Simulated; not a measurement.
Results of a calculation; reference values are marked as such.
Valence configurations of Bh+ (all share [Rn]). Code: a radial shooting solver on a logarithmic mesh with Libxc functionals. Model: scalar-relativistic Kohn-Sham, PBE, spin-polarised, spherical densities, finite nucleus; open shells are filled with parallel spins first (spin-orbit coupling, left out, can overturn this in heavy ions); Fermi nuclear charge, rms radius 5.97 fm (estimated from 0.836 A^(1/3) + 0.57 fm). Energies are relative to 5f14 6d4 7s2; eigenvalues in eV for spin up.

valence	E (eV)	moment (Bohr magnetons)	e(5f)	e(6d)	e(7p)	e(7s)
5f14 6d4 7s2	0.000	4	-45.814	-13.917	-	-15.699
5f13.5 6d4.5 7s2	16.259	5	-48.914	-14.626	-	-15.998
5f14 6d3.5 7s2 7p0.5	3.418	4	-47.754	-15.244	-8.090	-16.694
5f13 6d4.5 7s2 7p0.5	37.552	6	-54.027	-16.722	-8.269	-17.305
5f13 6d4 7s2 7p1	41.956	6	-56.028	-18.091	-8.936	-18.298
5f13.5 6d3.5 7s2 7p1	24.068	5	-52.859	-17.324	-8.847	-17.987
5f14 6d4 7p2	14.768	6	-49.557	-17.134	-9.392	-
5f14 6d3.5 7s1.5 7p1	6.625	5	-48.679	-16.120	-8.660	-17.473
5f13 6d4.5 7s1 7p1.5	43.782	8	-55.808	-18.423	-9.322	-18.791
5f14 6d6	4.678	4	-42.487	-11.903	-	-

NIST lists [Rn] 5f14 6d4 7s2 as the ground configuration; this level of theory agrees among the configurations tried. The energies are those of spherical high-spin densities, not of single terms.

Run times: 10 timed runs behind this took 0.46 to 0.48 s of wall time each (median 0.47 s), on one thread (processor not recorded).
